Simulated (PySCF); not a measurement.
ZnBr2(H2O)2: computed shieldings and shifts

ZnBr2(H2O)2, Br2H4O2Zn, point group C1.

Geometry:
```csv
atom,x (Å),y (Å),z (Å)
Zn1,0.469,0.051,0.383
Br2,0.121,0.265,2.651
Br3,2.122,0.031,-1.266
O4,-0.652,1.608,-0.485
H5,-0.075,1.955,-1.182
H6,-0.799,2.326,0.145
O7,-0.419,-1.776,-0.147
H8,-0.529,-2.367,0.610
H9,0.192,-2.209,-0.760
```

GIAO calculations in PySCF 2.14.0 with density-fitted response routines on the PBE0-D3(BJ)/def2-SVP structure: isolated species, non-relativistic, equivalent atoms averaged; basis pcSseg-1 (pcSseg-2 on Zn).

Question: Give the isotropic shieldings (ppm) with B3LYP, PBE, PBE0.

Answer: 
| atoms | environment | B3LYP | PBE | PBE0 |
| --- | --- | --- | --- | --- |
| Br2/Br3 | bromine bonded to Zn | 2940 | 2886 | 2966 |
| Zn1 | Zn bonded to 2 Br, 2 O | 1555 | 1491 | 1572 |
| O4/O7 | oxygen bonded to Zn, 2 H | 287.9 | 284.5 | 292.2 |
| H5/H6/H8/H9 | hydrogen on an oxygen bonded to Zn | 29.02 | 29.14 | 28.86 |
| HOMO–LUMO gap (eV) | – | 6.39 | 4.84 | 7.07 |

Question: And the chemical shifts, against references computed in the same way?

Answer: 
| atoms | nucleus, reference | B3LYP | PBE | PBE0 |
| --- | --- | --- | --- | --- |
| Br2/Br3 | 79Br, HBr | -396 | -335 | -381 |
| O4/O7 | 17O, H2O | 46.2 | 50.1 | 42.4 |
| H5/H6/H8/H9 | 1H, TMS | 2.37 | 2.05 | 2.41 |

Question: Which part of the shielding of Br2/Br3 depends on the functional?

Answer: Diamagnetic: B3LYP 3125, PBE 3124, PBE0 3124 ppm; paramagnetic: B3LYP -184, PBE -238, PBE0 -159 ppm. The diamagnetic part, set mainly by inner electrons, hardly moves; the paramagnetic part goes with low-lying magnetically allowed excitations and carries the spread.

Question: What couplings does PBE/pcJ-1 (pcSseg-1 on Br, pcSseg-1 on Zn) give?

Answer: 1J(O4,H5) = -73.0, 2J(H5,H6) = -3.9 Hz (averaged over equivalent pairs; isotopes 17O, 1H).

Relativistic effects, spin–orbit coupling among them, are left out; they matter for Br and for the light atoms bonded to it. The averaged Br atoms aren't alike in the static structure (σ from 2923 to 2957 ppm); the average presumes fast exchange among these sites. Experimental scales use liquid or dissolved standards, which lie at an offset from isolated H2O (liquid H2O: subtract about 36 ppm).

Timing: 4 timed runs behind this (inputs of 9 atoms) needed 36 to 51 s of wall time each, on one thread of Arm Neoverse V1. Among them: B3LYP/pcSseg-1 Zn:pcSseg-2 NMR shielding, 36 s; PBE/pcSseg-1 Zn:pcSseg-2 NMR shielding, 40 s; PBE0/pcSseg-1 Zn:pcSseg-2 NMR shielding, 47 s. The times give a sense of scale, and aren't a controlled comparison. The hosts were shared with other jobs.
